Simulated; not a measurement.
Removal energies from the tennessine ion Ts4+, [Rn] 5f14 6d10 7s2 7p1, by Delta-SCF beside the eigenvalue of the level emptied. Method: scalar-relativistic Kohn-Sham, BLYP, spin-polarised, spherical densities, finite nucleus; Fermi nuclear charge, rms radius of each element as measured or else 0.836 A^(1/3) + 0.57 fm; computed with a radial shooting solver on a logarithmic mesh with Libxc functionals. Open shells are filled with parallel spins first.

removed from         final configuration  Delta-SCF (eV)  -eigenvalue (eV)
7p                    [Rn] 5f14 6d10 7s2          43.854            39.316
7s                [Rn] 5f14 6d10 7s1 7p1          66.680            60.873
6d                 [Rn] 5f14 6d9 7s2 7p1          76.452            69.091
6p            [Hg] 5f14 6p5 6d10 7s2 7p1          150.09            141.55

Cost: 5 timed runs behind this needed 0.5 to 0.51 s of wall time each (median 0.51 s), on one thread (processor not recorded).
